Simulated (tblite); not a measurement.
C5HF2N (charge -1 and doublet state).
SMILES: `[N-]=[C]/C(F)=C1C=C\1F`

All values are computed: GFN2-xTB (tblite) harmonic vibrations without scaling, gas phase. Against measured fundamentals such values can be off by several per cent, at times by over 20. Open shells enter through the occupations alone, without spin polarisation, and single modes of such species can be off by tens of per cent.

Harmonic wavenumbers (cm⁻¹): 89.1, 101.4, 165.0, 237.1, 295.0, 399.2, 430.8, 446.5, 455.0, 485.9, 576.6, 647.6, 737.5, 897.4, 969.2, 1112.0, 1188.5, 1329.6, 1776.2, 2290.1, 3170.4.

A = 4374, B = 1228, C = 995.0 MHz; mass 113.008 u (most abundant isotopes); point group C1, symmetry number 1; spin multiplicity 2.

**Question.** What is the zero-point energy?

**Answer.** ½Σν̃ = 8900 cm⁻¹ = 106.47 kJ/mol.

**Question.** What is S at 273.15 K and 1 bar for an ideal gas of classical rigid rotors and harmonic oscillators?

**Answer.** Translation 165.99, rotation 118.10, vibration 70.06, spin (R ln 2) 5.76: S = 359.9 J/(mol K).

**Question.** And Cp and H(273.15 K) − H(0)?

**Answer.** Cp = 113.43 J/(mol K), of which vibrations give 80.18 (their classical limit is 21 R = 174.6); H(273.15 K) − H(0) = 19.99 kJ/mol without the zero-point energy, 10.91 from vibrations.

**Question.** How do the functions run with temperature in this model?

**Answer.** 
```tsv
T (K)	S (J/(mol K))	Cp (J/(mol K))	H − H(0) (kJ/mol)	G − H(0) (kJ/mol)	ln q(vib)
50	238.2	44.7	1.84	-10.07	0.15
100	274.4	61.7	4.50	-22.94	0.74
298.15	370.1	118.9	22.90	-87.44	4.06
373.15	398.3	132.8	32.36	-116.28	5.37
500	439.8	150.1	50.38	-169.51	7.50
750	504.9	170.6	90.73	-287.98	11.28
1000	555.7	182.1	134.94	-420.80	14.56
```

q(vib) and H(0) count from the zero-point level.

**Question.** What must be added to the electronic energy to get the Gibbs energy at 273.15 K and 1 bar?

**Answer.** ZPE + [H(273.15 K) − H(0)] − T·S = 106.47 + 19.99 − 98.31 = 28.15 kJ/mol.

Hindered rotation and anharmonicity are outside this model. The structure is chiral; the term R ln 2 for an equal mix with its mirror image is left out.

Time: 0.17 s of wall time. Hardware: Arm Neoverse V2, one thread, on a shared host. The figure is for the frequency step alone.
